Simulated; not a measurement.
The gradient vanishes at this geometry of H4SSi2.

```xyz
7

Si     1.3019     0.1624    -0.0400
Si    -1.0415    -0.0461     0.0269
S      2.5063    -1.3768     0.0248
H      1.7898     1.5608    -0.1355
H     -1.6799     1.2866    -0.0385
H     -1.4103    -0.7209     1.2882
H     -1.4663    -0.8662    -1.1260
```
Charge 0, spin multiplicity 1.

A frequency calculation with frozen-core MP2/def2-TZVP, restricted follows. What does it show?

First-order saddle, 53i cm⁻¹. Modes (cm⁻¹): 53i, 133, 388, 413, 530, 554, 731, 818, 908, 962, 964, 2248, 2286, 2302, 2307. The lowest imaginary mode moves mainly H5, H7, H6. Stepping along it and relaxing lowers the energy by 0.24 kcal/mol: the bonds are kept (that point against this one: another conformation, H–Si–Si–S torsions 0/121° against 60/180°), and the point group is then Cs (minimum). Another start of this set ends 15.3 kcal/mol lower than the final point ([SiH2]1[SiH2]S1; C2v).
